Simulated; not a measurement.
A set of 12 reactions (ligand exchange), with CCSD(T)/CBS values in kJ/mol:

| reaction | ΔE |
| --- | --- |
| `O[SiH2][SiH2][GeH3]` + H–F → `O[SiH2][SiH2]F` + GeH₄ | -90.5 |
| `[CH3][Zn][O][Si](C)(C)C` + `N=CO` → `[CH3][Zn][O]C=N` + `C[Si](C)(C)O` | 25.4 |
| `[CH3][GaH][CH2]F` + NH₃ → `[NH2][GaH][CH2]F` + CH₄ | -65.1 |
| `BOCC` + `N[SiH]([SiH3])S` → `BN[SiH]([SiH3])S` + `CCO` | 7.0 |
| `CB([SiH3])Cl` + `CC(=O)O` → `CB(Cl)OC(C)=O` + SiH₄ | -122.0 |
| `COB(S)S` + HBr → `COB(S)Br` + H₂S | -14.3 |
| `[BH2][Zn][OH]` + H–F → `[BH2][Zn][F]` + H₂O | -41.3 |
| `B[Si](C)(F)S` + NH₃ → `B[Si](C)(N)F` + H₂S | 9.5 |
| `[NH2][In]([SH])[O][SiH3]` + HBr → `[SiH3][O][In]([SH])[Br]` + NH₃ | -123.1 |
| `[SiH3]N[SiH]1CO1` + H₂Te → `[TeH][SiH]1CO1` + `N[SiH3]` | 14.3 |
| `C[O][Sn]([SH])([Cl])[Cl]` + H₂Se → `C[O][Sn]([Cl])([Cl])[SeH]` + H₂S | -21.0 |
| `C[O][SnH2][F]` + H₂S → `C[O][SnH2][SH]` + H–F | -0.7 |

Computed with an electronic-structure code on PBE0-D4/def2-TZVP structures; ΔE is electronic, products minus reactants. CBS: MP2 limit from def2 TZ/QZ plus the TZ coupled-cluster correction, frozen cores. This one scheme is used for every species. DFT in def2-TZVPP. B3LYP here is the variant with VWN-RPA as its local correlation; programs differ in this. def2 core potentials past Kr. For Br, Ga, Ge, In, Se, Sn, Te outer-core shells are correlated without core-valence functions, which leaves a few kJ/mol of doubt a bond. Scalar relativity is left out up to krypton. Each species was taken in one conformer, which may not be the lowest. Close contacts that the SMILES don't draw, and that count in the energies: S···B 2.10 Å in `B[Si](C)(F)S`.

Q: Give the mean, mean absolute and largest difference (level minus CCSD(T)/CBS, kJ/mol) for: PBE-D4, ωB97X-V, PBE, r2SCAN, B3LYP, MP2/def2-TZVPP, CCSD/def2-TZVPP, CCSD(T)/def2-TZVPP, HF/def2-QZVPP, MP2/def2-QZVPP, SCS-MP2/def2-QZVPP, HF/CBS(def2), MP2/CBS(def2), CCSD/CBS(def2). (Best estimate.)

A: the program gave:
```tsv
level	mean	mean absolute	largest
PBE-D4	5.4	8.2	36.3
ωB97X-V	0.7	3.6	12.4
PBE	5.0	8.1	33.6
r2SCAN	1.9	4.9	19.6
B3LYP	-0.8	5.5	-17.3
MP2/def2-TZVPP	0.4	3.2	9.2
CCSD/def2-TZVPP	-0.4	3.6	-13.3
CCSD(T)/def2-TZVPP	1.0	2.3	7.1
HF/def2-QZVPP	-10.2	18.1	-65.2
MP2/def2-QZVPP	-0.3	3.0	9.5
SCS-MP2/def2-QZVPP	-1.5	3.4	-12.9
HF/CBS(def2)	-10.2	18.2	-65.4
MP2/CBS(def2)	-0.6	3.4	10.6
CCSD/CBS(def2)	-1.4	2.5	-11.9
```

The largest T1 diagnostic in the set is 0.017, for `[BH2][Zn][OH]` (customary mark 0.02).

CCSD(T)/CBS is a level of theory with its own doubt, and the functionals carry their triple-zeta basis error, so these figures describe this set and don't rank the functionals.

Wall times of runs on species here (2 to 19 atoms): PBE-D4/def2-TZVPP single point (40 runs), 0.2 to 10 s each on 2 to 4 threads, plus one NVIDIA H100 GPU for 4 of the runs; wB97X-V/def2-TZVPP single point (40 runs), 0.4 to 33 s each on 2 to 4 threads, plus one NVIDIA H100 GPU for 4 of the runs; MP2/def2-QZVPP single point (22 runs), 3.2 to 53 s each on 2 to 4 threads, plus one NVIDIA H100 GPU for 7 of the runs; PBE0-D4/def2-TZVP relaxation (40 runs), 0.6 s to 4.2 min each on 2 to 4 threads, plus one NVIDIA H100 GPU for 9 of the runs. They ran on various AMD EPYC, Arm Neoverse and Intel Xeon processors (where recorded). Some hosts and some GPUs were shared, and the program was a development build.
